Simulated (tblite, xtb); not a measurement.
H$_{3}$Si, charge +1, singlet, geometry from GFN2-xTB (a state made from the parent by changing its charge). Base run: GFN1-xTB in xtb.

Geometry (Å):
```xyz
4

Si     0.0000     0.0000     0.0000
H     -0.0023     1.4649    -0.0104
H      1.2691    -0.7308    -0.0377
H     -1.2668    -0.7341     0.0481
```
Charge +1, spin multiplicity 1.
All else is at xtb's defaults.
Base energy -2.93054 Eh.

Programs used: tblite, xtb; a row that names a program was run with it.

Variants of this job, named by their change:

```
change                                                      ΔE vs base (mEh)  HOMO-LUMO gap (eV)  G_solv (kcal/mol)  SCF cycles
----------------------------------------------------------  ----------------  ------------------  -----------------  ----------
base                                                                   0.000                4.92                  -           9
alpb = ether                                                               …                   …                  …           9
alpb = benzene                                                       -73.411                4.87             -46.11           9
etemp = 5000                                                          -0.348                4.93                  -           9
program = tblite; method = gfn1; option = --spin-polarized             0.000                   -                  -           -
acc = 0.0001                                                           0.000                4.92                  -          11
acc = 30                                                               0.000                4.92                  -           8
gbsa = chcl3                                                               …                4.87                  …           9
etemp = 1000                                                           0.000                4.92                  -           9
```

### Question
Some entries are withheld; supply them.

### Answer

- alpb = ether, ΔE vs base (mEh): -64.264
- alpb = ether, HOMO-LUMO gap (eV): 4.82
- alpb = ether, G_solv (kcal/mol): -40.51
- gbsa = chcl3, ΔE vs base (mEh): -85.651
- gbsa = chcl3, G_solv (kcal/mol): -53.80

ALPB and GBSA are two models with their own fitted parameters for each solvent, which aren't always the measured dielectric constant.
